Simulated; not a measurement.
All-electron atom: the protactinium ion Pa+ in [Xe] 4f14 5d10 5f2.25 6s1.75 6p6 7s2 (fractional occupations, a model configuration). Method: scalar-relativistic Kohn-Sham, TASK exchange with Perdew-Wang LDA correlation, spin-polarised, spherical densities, finite nucleus; open shells are filled with parallel spins first (spin-orbit coupling, left out, can overturn this in heavy ions); meta-GGA in the generalised Kohn-Sham scheme; Fermi nuclear charge, rms radius 5.6995 fm; computed with a radial shooting solver on a logarithmic mesh with Libxc functionals.

Normalised radial functions P(r) = r R(r), r in bohr:

| r | 5f up | 7s down |
|---|---|---|
| 0.0006463 | 0.0000 | 0.0181 |
| 0.001036 | 0.0000 | 0.0247 |
| 0.001674 | 0.0000 | 0.0329 |
| 0.002706 | 0.0000 | 0.0415 |
| 0.004338 | 0.0000 | 0.0478 |
| 0.007011 | 0.0000 | 0.0460 |
| 0.01133 | 0.0002 | 0.0267 |
| 0.01816 | 0.0009 | -0.0151 |
| 0.02936 | 0.0045 | -0.0639 |
| 0.04706 | 0.0202 | -0.0591 |
| 0.07606 | 0.0759 | 0.0432 |
| 0.1229 | 0.2146 | 0.0942 |
| 0.1971 | 0.3906 | -0.0803 |
| 0.3185 | 0.3345 | -0.0809 |
| 0.5146 | -0.1829 | 0.1978 |
| 0.8251 | -0.7515 | -0.0637 |
| 1.333 | -0.8221 | -0.2896 |
| 2.138 | -0.4976 | 0.2301 |
| 3.455 | -0.1752 | 0.5969 |
| 5.583 | -0.0368 | 0.3258 |
| 8.951 | -0.0029 | 0.0432 |

5f up: eigenvalue -9.812 eV, 1 radial node at r = 0.449 bohr, <r> = 1.50 bohr, 90 % of the charge inside 2.43 bohr. 7s down: eigenvalue -9.589 eV, 6 radial nodes at r = 0.0157, 0.0643, 0.165, 0.363, 0.775, 1.80 bohr, <r> = 3.88 bohr, 90 % of the charge inside 5.56 bohr.

Empty levels of this run are not shown, since the potential may be unsettled where no density lies.

The calculation behind this took 0.52 s on one thread (processor not recorded).
